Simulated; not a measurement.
```yaml
crystal:
  periodic: [false, false, false]
  atoms:
    - {symbol: C, position_ang: [-0.802110, 1.806560, -0.563946]}
    - {symbol: O, position_ang: [-0.477994, 0.566206, -1.149094]}
    - {symbol: C, position_ang: [-0.844481, -0.550551, -0.386580]}
    - {symbol: C, position_ang: [0.132584, -0.908665, 0.714673]}
    - {symbol: F, position_ang: [-0.007801, -0.034137, 1.785384]}
    - {symbol: C, position_ang: [1.561582, -0.881329, 0.245517]}
    - {symbol: F, position_ang: [2.384398, -1.450687, 1.194045]}
    - {symbol: H, position_ang: [-0.213950, 2.008005, 0.336747]}
    - {symbol: H, position_ang: [-0.591701, 2.572634, -1.310302]}
    - {symbol: H, position_ang: [-1.866883, 1.849265, -0.300418]}
    - {symbol: H, position_ang: [-1.839455, -0.416542, 0.060501]}
    - {symbol: H, position_ang: [-0.898322, -1.396608, -1.078735]}
    - {symbol: H, position_ang: [-0.106537, -1.910344, 1.091870]}
    - {symbol: H, position_ang: [1.889435, 0.145935, 0.073854]}
    - {symbol: H, position_ang: [1.659633, -1.450240, -0.684016]}
basis:
  gaussian: {orbitals: "6-31++G**", final_grid: {core_spheres: 1, valence_spheres: 1, degree: 5}}
total_charge: 1
magnetization: {spin_polarized: true, initial_magnetization: 1}
hamiltonian: {xc: {name: PBE}}
output: {forces: true}
```

```sh
$ dft run in.yaml --threads 4 --pin off --events-out ev --progress --plain --max-ram 11315MiB
```

Shortened log:

```
Functional definition: PBE
1734 factors; their error is unknown
mean field evaluation 1: about -11720.7923 eV, gradient 5.9e1 eV
mean field evaluation 2: about -11706.2730 eV, gradient 7.9e1 eV
mean field evaluation 4: about -11733.4047 eV, gradient 2.5e1 eV
mean field evaluation 8: about -11736.8257 eV, gradient 1.6e0 eV
mean field evaluation 16: about -11695.6559 eV, gradient 9.7e-1 eV
mean field evaluation 32: about -11695.6633 eV, gradient 5.5e-5 eV
mean field -11695.66329521 eV, -429.8076984937 hartree, gradient 9.7e-6 eV, S^2 0.753290; 5 other end points of the search recorded, 0 dependent functions left out
reference -11695.66352615 eV, -429.8077069806 hartree; 29, 28 occupied and 152, 153 virtual orbitals, 1734 factors
Total energy: -11695.66352615 eV, -429.8077069806 hartree
Atom 0 at    -0.802110     1.806560    -0.563946 Å, force     1.070601    -7.001090    -4.774121 eV/Å
Atom 1 at    -0.477994     0.566206    -1.149094 Å, force    -4.988410     0.738505    10.500758 eV/Å
Atom 2 at    -0.844481    -0.550551    -0.386580 Å, force     6.895058    -0.171976     2.693416 eV/Å
Atom 3 at     0.132584    -0.908665     0.714673 Å, force     2.512788    -0.500401   -12.051877 eV/Å
Atom 4 at    -0.007801    -0.034137     1.785384 Å, force     0.620059    -0.675415    -0.641045 eV/Å
Atom 5 at     1.561582    -0.881329     0.245517 Å, force    -7.316294     1.138887     0.228286 eV/Å
Atom 6 at     2.384398    -1.450687     1.194045 Å, force    -3.375711     2.569845    -1.970334 eV/Å
Atom 7 at    -0.213950     2.008005     0.336747 Å, force     0.611638    -1.024357     0.201767 eV/Å
Atom 8 at    -0.591701     2.572634    -1.310302 Å, force     0.236158    -0.509859     0.054223 eV/Å
Atom 9 at    -1.866883     1.849265    -0.300418 Å, force     0.584702    -0.489711    -0.027143 eV/Å
Atom 10 at    -1.839455    -0.416542     0.060501 Å, force     2.680680     0.439575    -0.875456 eV/Å
Atom 11 at    -0.898322    -1.396608    -1.078735 Å, force     0.824865     4.533015     2.656399 eV/Å
Atom 12 at    -0.106537    -1.910344     1.091870 Å, force     0.832051     3.797311    -1.617193 eV/Å
Atom 13 at     1.889435     0.145935     0.073854 Å, force    -0.932949    -4.503731     1.054495 eV/Å
Atom 14 at     1.659633    -1.450240    -0.684016 Å, force    -0.255235     1.659403     4.567825 eV/Å
Dipole moment:    -0.846122     0.435411    -0.812194 e Å
```

(1) What is wrong with this run?

## Answers

(1) The integration grid is far too coarse. The calculation finished and met its thresholds. The result belongs to that input, not to the molecule as meant.
